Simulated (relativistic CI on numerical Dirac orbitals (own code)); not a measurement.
## One change at a time: Pu65+

Base calculation: Dirac-Coulomb-Breit CI, KLI orbitals optimised for each configuration, a model potential for QED, unscaled Slater integrals.

CI space (outside the closed core [Ar]): 3d¹⁰4s, 3d¹⁰4p, 3d¹⁰4d, 3d¹⁰4f, 3d¹⁰5s, 3d¹⁰5p, 3d¹⁰5d, 3d¹⁰5f, 3d¹⁰5g, 3d⁹4p², 3d⁹4s², 3d¹⁰6s, 3d⁸4s4p², 3d⁹4p4d, 3d¹⁰6p, 3d¹⁰6d, 3d¹⁰6f, 3d⁹4p4f, 3d⁹4s4p, 3d⁸4s4d², 3d⁹4d², 3d¹⁰7s, 3d⁹4d4f, 3d⁸4s4f², 3d⁹4s4d, 3d⁹4f², 3d¹⁰8s, 3d⁹4s4f, 3d⁸4s²4p, 3d⁹4s5s, 3d⁸4s²4d, 3d⁹4s5p, 3d⁸4s²4f, 3d⁸4s4p4d, 3d⁹4s5d, 3d⁹4s5f. Levels of other configurations are missing.

Variants: (1) P86 correlation estimate; (2) QED terms removed. Shifts of the energy above 3d¹⁰4s ²S1/2, in eV, for the lowest level and the first level of each name with at least 55 % of one term (blank where a level changes its place among those of its configuration and J or its character, or is not in the variant):

| Level | Base | Δ(1) | Δ(2) |
| --- | --- | --- | --- |
| 3d¹⁰4s ²S1/2 | 0.00 | 0.00 | 0.00 |
| 3d¹⁰4p ²P°1/2 | 154.42 | +0.08 | +3.42 |
| 3d¹⁰4p ²P°3/2 | 517.59 | +0.08 | +3.30 |
| 3d¹⁰4d ²D3/2 | 736.81 | +0.19 | +4.15 |
| 3d¹⁰4d ²D5/2 | 810.71 | +0.19 | +3.98 |
| 3d¹⁰4f ²F°5/2 | 1039.74 | -0.48 | +4.15 |
| 3d¹⁰4f ²F°7/2 | 1062.01 | -0.48 | +4.08 |
| 3d¹⁰5s ²S1/2 | 1946.60 | -0.16 | +2.11 |
| 3d¹⁰5p ²P°1/2 | 2021.39 | -0.12 | +3.73 |
| 3d¹⁰5p ²P°3/2 | 2194.38 | -0.12 | +3.66 |
| 3d¹⁰5d ²D3/2 | 2300.29 | -0.08 | +4.07 |
| 3d¹⁰5d ²D5/2 | 2336.61 | -0.08 | +3.99 |
| 3d¹⁰5f ²F°5/2 | 2439.30 | -0.43 | +4.08 |
| 3d¹⁰5f ²F°7/2 | 2451.71 | -0.43 | +4.04 |
| 3d¹⁰5g ²G7/2 | 2507.88 | +0.48 | +4.04 |
| 3d¹⁰5g ²G9/2 | 2513.41 | +0.48 | +4.02 |
| 3d⁹4s² ²D5/2 | 2805.08 | +1.56 | -4.16 |
| 3d¹⁰6s ²S1/2 | 2924.55 | +0.04 | +2.98 |
| 3d¹⁰6p ²P°1/2 | 2966.33 | +0.04 | +3.86 |
| 3d⁹4s² ²D3/2 | 3013.52 | +1.56 | -4.64 |
| 3d¹⁰6p ²P°3/2 | 3062.24 | +0.04 | +3.82 |
| 3d¹⁰6d ²D3/2 | 3121.33 | +0.06 | +4.05 |

At this charge energies of transitions that change n are usually good to better than 1 %, and those within a shell (Δn = 0) to a few per cent.

Ionisation energy from one configuration of each of the two ions, the ground ones as tabulated or assumed: base 4894.23 eV; QED terms removed 4898.29 eV. The NIST ASD value (theoretical) is 4890 ± 30 eV.

LS names give the leading component of a level, which can be under half, so a name can repeat, a term be missing and a line seem to break the LS rules.

Time and hardware: 3 timed runs behind this took 1.9 to 3 s of wall time each, on one thread (processor not recorded).
